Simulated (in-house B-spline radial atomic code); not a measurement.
The outermost shell (largest non-relativistic mean radius) with and without relativity; Dirac values are averaged over j. Computed with a radial B-spline atomic code at the basis-set limit: non-relativistic Hartree-Fock and Dirac-Hartree-Fock, averages of the configuration (point nuclei without relativity, finite nuclei with it).

| ion | configuration | outermost shell | radius non-relativistic (bohr) | radius Dirac (bohr) | radius change (%) | level non-relativistic (eV) | level Dirac (eV) | spin-orbit splitting (eV) |
| --- | --- | --- | --- | --- | --- | --- | --- | --- |
| Ne2+ | [He] 2s2 2p4 | 2s | 0.82785 | 0.82649 | -0.16358 | -92.883 | -93.058 | - |
| Se2+ | [Ar] 3d10 4s2 4p2 | ? | ? | ? | ? | ? | ? | ? |
| Rh2+ | [Kr] 4d7 | ? | ? | ? | ? | ? | ? | ? |
| Ag2+ | [Kr] 4d9 | 4d | 1.287 | 1.2974 | 0.81033 | -36.680 | -36.11 | 0.6753 |
| In2+ | [Kr] 4d10 5s1 | 5s | 2.5123 | 2.4198 | -3.6847 | -25.657 | -26.755 | - |
| Ba2+ | [Kr] 4d10 5s2 5p6 | 5p | 1.9262 | 1.9028 | -1.2135 | -35.971 | -36.227 | 2.303 |
| At2+ | [Xe] 4f14 5d10 6s2 6p3 | ? | ? | ? | ? | ? | ? | ? |
| Cf2+ | [Rn] 5f10 | 6p | 1.7737 | 1.6361 | -7.7598 | -40.564 | -45.819 | 14.44 |
| Es2+ | [Rn] 5f11 | 6p | 1.7511 | 1.6098 | -8.0697 | -41.071 | -46.686 | 15.402 |
| Sg2+ | [Rn] 5f14 6d3 7s1 | 7s | 3.3598 | 2.7435 | -18.341 | -19.252 | -24.379 | - |

Question: Fill in the row of Se2+.

Answer: outermost shell: 4p; radius non-relativistic (bohr): 2.0139; radius Dirac (bohr): 2.0054; radius change (%): -0.42343; level non-relativistic (eV): -30.512; level Dirac (eV): -30.56; spin-orbit splitting (eV): 0.49565.

Question: Fill in the row of Rh2+.

Answer: outermost shell: 4d; radius non-relativistic (bohr): 1.4199; radius Dirac (bohr): 1.4325; radius change (%): 0.8817; level non-relativistic (eV): -32.686; level Dirac (eV): -32.188; spin-orbit splitting (eV): 0.46307.

Question: Fill in the row of At2+.

Answer: outermost shell: 6p; radius non-relativistic (bohr): 2.4455; radius Dirac (bohr): 2.3609; radius change (%): -3.4597; level non-relativistic (eV): -26.802; level Dirac (eV): -27.466; spin-orbit splitting (eV): 3.9399.

Time and hardware: 20 timed runs behind this needed 0.03 to 3.3 s of wall time each (median 0.42 s), on one thread (processor not recorded).
